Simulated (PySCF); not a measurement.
Species: C5H4F3NO.
SMILES: `CNC(=O)C#CC(F)(F)F`

The closed-shell SCF was solved with PySCF and density fitting under several settings on one GFN2-xTB geometry (grid level 2 and gas phase unless stated).

| settings | basis functions | SCF cycles | E (Eh) | HOMO (eV) | LUMO (eV) | dipole (D) |
| --- | --- | --- | --- | --- | --- | --- |
| PBE0/pcSseg-1 | 190 | 16 | -621.6840 | -8.13 | -1.62 | 4.57 |
| PBE0/def2-SVPD | 244 | 16 | -621.3119 | -8.22 | -1.74 | 4.55 |
| revPBE/pcSseg-1, IEF-PCM chloroform, fitting basis def2-universal-jkfit, energy threshold 1e-08 Eh | 190 | 13 | -622.1632 | -6.46 | -2.27 | 5.29 |
| wB97X-D/cc-pVDZ, IEF-PCM chloroform, grid level 1 | 160 | 12 | -622.2315 | -9.50 | 0.48 | 5.11 |

Estimate the rows for these settings: (1) PW91/IGLO-II; (2) B3LYP/6-31G*, IEF-PCM acetone.

```tsv
settings	basis functions	SCF cycles	E (Eh)	HOMO (eV)	LUMO (eV)	dipole (D)
PW91/IGLO-II	244	19	-622.3865	-6.69	-2.51	4.47
B3LYP/6-31G*, IEF-PCM acetone	148	16	-622.3721	-7.24	-1.30	5.32
```

Over all rows, what range does the HOMO–LUMO gap span?

From 4.18 eV (PW91/IGLO-II) to 9.98 eV (wB97X-D/cc-pVDZ, IEF-PCM chloroform, grid level 1). The functional of the narrowest has no exact exchange, that of the widest range-separated exact exchange.

And the dipole moment?

From 4.47 D (PW91/IGLO-II) to 5.32 D (B3LYP/6-31G*, IEF-PCM acetone); the largest is 1.19 times the smallest, and the median is 4.84 D.

Compare two rows with the functional PBE0: PBE0/pcSseg-1 and PBE0/def2-SVPD. Which energy is lower, and by how much?

PBE0/pcSseg-1 (190 functions) lies 0.3721 Eh or 233 kcal/mol below PBE0/def2-SVPD (244 functions). The smaller set gives the lower energy; the two sets aren't nested, so the variational bound doesn't order them by size.

wB97X-D ran without the empirical dispersion term, which would shift the total energy alone. Cycle counts include a coarse-grid stage where the run had one. All basis functions are spherical, in the Pople sets too. The structure is a single GFN2-xTB conformer; no vibrational corrections.

Shape of the structure used: `[CH3:1][NH:2][C:3](=[O:4])[C:5]#[C:6][C:7]([F:8])([F:9])[F:10]`: C1–N2–C3–O4 0°.

Wall time of the runs with 14 atoms in the input: TDDFT B3LYP/6-31G*, 19 s; revPBE/pcSseg-1 NMR shielding, 24 s; PBE0/pcSseg-1 NMR shielding, 27 s; wB97X-D/cc-pVDZ indirect spin-spin coupling, 37 s; PW91/IGLO-II NMR shielding, 45 s; TDDFT PBE0/def2-SVPD, 49 s. They ran on one thread of Arm Neoverse V1. Each time covers all that its run computed. The hosts were shared, so the times are rough.
